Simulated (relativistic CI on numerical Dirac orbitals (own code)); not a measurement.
Radial Dirac CI calculation of Co7+.

Command:

```sh
python run_levels.py task.json out
```

Input:

```
atom Co  Z=27  charge=7  electrons=20
nucleus A=59  rms_radius_fm=3.7875
hamiltonian dirac-coulomb  breit=off  qed=on  c_scale=1
orbitals kli  potential=per-configuration
slater_scale 1
correlation none
mixing on
grid step=0.0125 r_max=12.9
scf mixing=0.4 start=green max_iterations=150 tolerance=2e-08 node_fill=0.05
configurations
  [Ar] 3d2
  [Ne] 3s2 3p5 3d3
end
```

Output:

```
SCF 1: [Ar] 3d2
 iter      energy (Ha)   residual   last orbital (Ha)
    1     -1361.770628   2.55e+00    -10.46345
    2     -1373.422998   1.25e+00     -7.66197
    3     -1376.891977   6.94e-02     -5.65986
    4     -1376.910911   4.31e-02     -5.78554
    5     -1376.914277   4.93e-03     -5.73237
    6     -1376.914291   8.38e-04     -5.72159
    7     -1376.914284   3.39e-05     -5.71933
    8     -1376.914285   3.55e-07     -5.71927
    9     -1376.914285   8.90e-07     -5.71927
   10     -1376.914285   1.53e-09     -5.71927
SCF 2: [Ne] 3s2 3p5 3d3
 iter      energy (Ha)   residual   last orbital (Ha)
    1     -1358.906547   2.58e+00    -10.46345
    2     -1371.072818   1.25e+00     -7.61175
    3     -1374.587536   7.52e-02     -5.61348
    4     -1374.611632   4.64e-02     -5.75081
    5     -1374.615225   6.57e-03     -5.69917
    6     -1374.615284   6.54e-04     -5.68427
    7     -1374.615277   3.73e-05     -5.68233
    8     -1374.615279   2.38e-06     -5.68241
    9     -1374.615279   7.17e-07     -5.68242
   10     -1374.615279   4.64e-09     -5.68242
orbital energies (Ha): 2s -39.3115  2p1/2 -34.9353  2p3/2 -34.3909  3s -9.3593  3p1/2 -8.0066  3p3/2 -7.9259  3d3/2 -5.7313  3d5/2 -5.7193
configuration averages (Ha): Dirac-Coulomb, Breit, QED
  3p6 3d2                      -1376.914285    0.000000    0.356861
  3p5 3d3                      -1374.615279    0.000000    0.356852
levels: no., configuration, term, J, E (cm-1), weight
   1 3p6 3d2                3F   2                0.0  1.00
   2 3p6 3d2                3F   3             1536.4  1.00
   3 3p6 3d2                3F   4             3433.7  1.00
   4 3p6 3d2                1D   2            23478.5  0.92
   5 3p6 3d2                3P   0            26840.3  1.00
   6 3p6 3d2                3P   1            27394.4  1.00
   7 3p6 3d2                3P   2            28717.2  0.93
   8 3p6 3d2                1G   4            35864.6  1.00
   9 3p6 3d2                1S   0            86020.0  1.00
  10 3p5 3d3                5S*  2           419590.6  0.99
  11 3p5 3d3                5D*  2           424702.0  0.87
  12 3p5 3d3                5D*  3           424840.1  0.82
  13 3p5 3d3                5D*  1           424864.6  0.94
  14 3p5 3d3                5D*  0           425049.1  1.00
lowest total energy -1376.640498 Ha
end: converged
```

Against the reference input this run has: Breit term off. The reference run ends at -1376.106649 Ha with Breit and QED terms.
